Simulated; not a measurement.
Reactions of CH5BO2S (`OBSCO`).

Gas-phase electronic energies from the program, PBE0-D4/def2-TZVP geometries. CCSD(T)/CBS adds triple-zeta CCSD(T) − MP2 to the extrapolated MP2 energy (def2 sets, frozen cores). This one scheme is used for every species. Double bonds are as drawn, so ΔE can hold a change between cis and trans. Functionals use def2-TZVPP. For Br, Ge outer-core shells are correlated without core-valence functions, which leaves a few kJ/mol of doubt a bond. Scalar relativity is left out up to krypton. One conformer a species, not always the lowest.

| reaction | PBE-D4 (kJ/mol) | ωB97X-V (kJ/mol) | CCSD/CBS(def2) (kJ/mol) | PBE0-D4 (kJ/mol) | CCSD(T)/CBS(def2) (kJ/mol) |
| --- | --- | --- | --- | --- | --- |
| `OBSCO` + `FCCl` → `BSCO` + `OC(F)Cl` | 140 | 145 | 154 | 144 | 151 |
| `OBSCO` + H₂ → `BSCO` + H₂O | 98 | 99 | 91 | 96 | 93 |
| `OBSCO` + `CCCBr` → `OBCCBr` + `CSCO` | 73 | 69 | 70 | 73 | 71 |
| `OBSCO` → `BSC(O)O` | 159 | 164 | 171 | 163 | 168 |
| `OBSCO` + `OBF` → `OBOBF` + `OCS` | -12 | -26 | -30 | -18 | -25 |
| `OBSCO` + `C/N=C(\C)[SiH3]` → `C/N=C(\C)BO` + `OCS[SiH3]` | 4 | 2 | -1 | 2 | 0 |
| `OBSCO` + `[NH2][GeH3]` → `OC[NH][GeH3]` + `OBS` | 9 | 3 | 4 | 7 | 5 |
| `OBSCO` + `NCNCO` → `OBNCO` + `NCSCO` | -49 | -48 | -53 | -50 | -52 |
| `OBSCO` + `C#CCCCl` → `OBCCCl` + `C#CSCO` | 73 | 79 | 81 | 77 | 80 |
| `OBSCO` + H₂ → `CSBO` + H₂O | -89 | -94 | -106 | -97 | -102 |

Largest T1 diagnostic: 0.014, for `BSC(O)O`.

Wall times of runs on species here (2 to 14 atoms): PBE-D4/def2-TZVPP single point (26 runs), 0.1 to 5.5 s each on 2 to 4 threads; CCSD(T)/def2-TZVPP single point (26 runs), 0.1 s to 11 min each on 2 to 4 threads, plus one NVIDIA H100 GPU for one of the runs. They ran on various AMD EPYC, Arm Neoverse and Intel Xeon processors (where recorded). Some hosts and some GPUs were shared, so the times are rough. The program was a development build.
